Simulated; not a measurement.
C₇H₇Cl₃HfO₂, relaxed as a singlet with RKS PBE-D4/def2-SVP, starting from the GFN2-xTB geometry. Force threshold 0.03 eV/Å.

In the def2 sets Hf takes a core potential; there is no spin–orbit coupling.

Start:

```xyz
20

Hf    1.2737   -0.4405   -0.2984
C    -1.1011   -0.3652   -0.2108
C    -1.2511    1.0290    0.2507
O    -2.1192    1.8272    0.0635
O    -0.1017    1.3039    0.9614
C     0.0515    2.6428    1.4535
C    -0.8681   -0.7391   -1.5603
C    -0.3415   -2.0422   -1.5576
C    -0.2185   -2.4780   -0.2196
C    -0.6546   -1.4350    0.6281
H    -0.9225    3.0463    1.7346
H     0.4974    3.2629    0.6729
H     0.7147    2.5829    2.3140
H    -1.1554   -0.1587   -2.4251
H    -0.1567   -2.6460   -2.4328
H     0.0307   -3.4820    0.0926
H    -0.8201   -1.5035    1.6961
Cl    1.7489    1.4694   -1.4440
Cl    2.9029   -1.6654   -1.3333
Cl    2.4905   -0.2088    1.6149
```

```json
{"step": "1", "energy (eV)": "-50301.1852", "largest force component (eV/Å)": "1.690", "SCF passes": "22"}
{"step": "2", "energy (eV)": "-50301.7164", "largest force component (eV/Å)": "0.500", "SCF passes": "26"}
{"step": "3", "energy (eV)": "-50301.7985", "largest force component (eV/Å)": "0.136", "SCF passes": "28"}
{"step": "4", "energy (eV)": "-50301.8063", "largest force component (eV/Å)": "0.157", "SCF passes": "22"}
{"step": "5", "energy (eV)": "-50301.8098", "largest force component (eV/Å)": "0.120", "SCF passes": "22"}
{"step": "6", "energy (eV)": "-50301.8126", "largest force component (eV/Å)": "0.118", "SCF passes": "22"}
{"step": "7", "energy (eV)": "-50301.8183", "largest force component (eV/Å)": "0.110", "SCF passes": "22"}
{"step": "8", "energy (eV)": "-50301.8300", "largest force component (eV/Å)": "0.167", "SCF passes": "28"}
{"step": "9", "energy (eV)": "-50301.8409", "largest force component (eV/Å)": "0.296", "SCF passes": "28"}
{"step": "10", "energy (eV)": "-50301.8613", "largest force component (eV/Å)": "0.259", "SCF passes": "23"}
{"step": "11", "energy (eV)": "-50301.8937", "largest force component (eV/Å)": "0.408", "SCF passes": "28"}
{"step": "12", "energy (eV)": "-50301.9250", "largest force component (eV/Å)": "0.338", "SCF passes": "28"}
{"step": "13", "energy (eV)": "-50301.9267", "largest force component (eV/Å)": "1.765", "SCF passes": "28"}
{"step": "14 (rejected)", "energy (eV)": "-50301.9140", "largest force component (eV/Å)": "0.776", "SCF passes": "27"}
{"step": "15", "energy (eV)": "-50301.9610", "largest force component (eV/Å)": "0.119", "SCF passes": "23"}
{"step": "16", "energy (eV)": "-50301.9644", "largest force component (eV/Å)": "0.063", "SCF passes": "22"}
{"step": "17", "energy (eV)": "-50301.9677", "largest force component (eV/Å)": "0.133", "SCF passes": "23"}
{"step": "18", "energy (eV)": "-50301.9701", "largest force component (eV/Å)": "0.112", "SCF passes": "22"}
{"step": "19", "energy (eV)": "-50301.9709", "largest force component (eV/Å)": "0.095", "SCF passes": "22"}
{"step": "20", "energy (eV)": "-50301.9712", "largest force component (eV/Å)": "0.061", "SCF passes": "22"}
{"step": "21", "energy (eV)": "-50301.9714", "largest force component (eV/Å)": "0.017", "SCF passes": "22"}
```

Force components are those of the run's own axes.

End:

```
atom    x (Å)    y (Å)    z (Å)
 Hf1   1.6539  -0.9470  -0.7782
  C2  -0.6606  -0.1746  -0.1839
  C3  -0.8654   1.2612   0.1386
  O4  -1.3146   2.0847  -0.6348
  O5  -0.4741   1.5323   1.4084
  C6  -0.6039   2.9037   1.8060
  C7  -0.7611  -0.7188  -1.5053
  C8  -0.4990  -2.1114  -1.4234
  C9  -0.2405  -2.4368  -0.0525
 C10  -0.3440  -1.2434   0.7152
 H11  -1.6672   3.2187   1.7890
 H12  -0.0320   3.5633   1.1226
 H13  -0.1999   2.9634   2.8322
 H14  -0.9849  -0.1312  -2.4044
 H15  -0.4810  -2.8154  -2.2641
 H16   0.0086  -3.4333   0.3360
 H17  -0.1988  -1.1405   1.7961
Cl18   2.0870   1.2136  -1.6273
Cl19   2.6662  -2.4613  -2.2869
Cl20   2.9113  -1.1270   1.2167
```

Bonds lost: Hf1–O5 (atoms count from 1).

No frequencies were taken in this run, so the end may be a saddle point.

Run time 56 s (2 threads of AMD EPYC 7R13 on a shared host and a share (18 GiB) of an NVIDIA H100 80GB HBM3), peak host memory 0.9 GiB.
